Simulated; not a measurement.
Species: Ac. Configuration: [Rn] 6d1 7s2.

Calculated with a radial shooting solver on a logarithmic mesh with Libxc functionals: scalar-relativistic Kohn-Sham, BLYP, spin-polarised, spherical densities, finite nucleus; open shells are filled with parallel spins first (spin-orbit coupling, left out, can overturn this in heavy ions); Fermi nuclear charge, rms radius 5.6697 fm.

Energy parts (hartree):
total: -25692.6760
kinetic: 29792.9217
electron-nucleus: -64674.5031
Hartree: 9634.7103
exchange-correlation: -445.8048

Orbitals (lengths in bohr, moments of r in powers of bohr; <r^-3> diverges for s and p1/2):
| orbital | occ. | eigenvalue (hartree) | <r> | <r^-3> |
|---|---|---|---|---|
| 1s down | 1 | -3932.121 | 0.01433 | - |
| 1s up | 1 | -3932.121 | 0.01433 | - |
| 2s up | 1 | -725.9919 | 0.06021 | - |
| 2s down | 1 | -725.9915 | 0.06021 | - |
| 2p up | 3 | -610.0599 | 0.05562 | 41310 |
| 2p down | 3 | -610.0596 | 0.05562 | 41310 |
| 3s up | 1 | -181.0342 | 0.1553 | - |
| 3s down | 1 | -181.0340 | 0.1553 | - |
| 3p up | 3 | -148.5493 | 0.1588 | 9891 |
| 3p down | 3 | -148.5491 | 0.1588 | 9891 |
| 3d up | 5 | -118.8197 | 0.1442 | 1131 |
| 3d down | 5 | -118.8195 | 0.1442 | 1131 |
| 4s up | 1 | -44.96029 | 0.3378 | - |
| 4s down | 1 | -44.95997 | 0.3378 | - |
| 4p up | 3 | -34.32960 | 0.3625 | 2551 |
| 4p down | 3 | -34.32930 | 0.3625 | 2551 |
| 4d up | 5 | -23.11113 | 0.3774 | 263.8 |
| 4d down | 5 | -23.11078 | 0.3774 | 263.8 |
| 4f up | 7 | -11.04067 | 0.3788 | 57.68 |
| 4f down | 7 | -11.04028 | 0.3787 | 57.69 |
| 5s up | 1 | -9.63463 | 0.7142 | - |
| 5s down | 1 | -9.63346 | 0.7142 | - |
| 5p up | 3 | -6.42397 | 0.8046 | 571.9 |
| 5p down | 3 | -6.42287 | 0.8046 | 571.9 |
| 5d up | 5 | -2.93293 | 0.9611 | 46.56 |
| 5d down | 5 | -2.93191 | 0.9609 | 46.56 |
| 6s up | 1 | -1.48347 | 1.601 | - |
| 6s down | 1 | -1.47856 | 1.598 | - |
| 6p up | 3 | -0.73458 | 1.980 | 88.16 |
| 6p down | 3 | -0.72535 | 1.974 | 89.13 |
| 7s up | 1 | -0.14311 | 4.316 | - |
| 7s down | 1 | -0.13321 | 4.391 | - |
| 6d up | 1 | -0.08131 | 3.543 | 2.865 |
| 6d down | 0 | -0.06932 | 3.631 | 2.786 |
| 7p up | 0 | -0.04052 | 6.442 | 6.330 |
| 7p down | 0 | -0.03632 | 6.672 | 5.627 |

The highest occupied level is 6d up at -2.213 eV. For comparison, the ionisation energy in NIST's Atomic Spectra Database is 5.380 eV (measured). In exact Kohn-Sham theory the highest level is minus the ionisation energy, but local and semilocal functionals leave it too shallow, through self-interaction and a potential that decays too fast; potentials with the right tail come closer. The spin density at the nucleus is -0.096 e/bohr^3 (1s 0.010, 2s -0.184, 3s -0.004, 4s 0.157, 5s -0.087, 6s -5.474, 7s 5.487). The density falls to 0.001 e/bohr^3 at r = 5.53 bohr. Spin moment in Bohr magnetons: 1.

Run time: the run behind this took 0.33 s on one thread (processor not recorded).
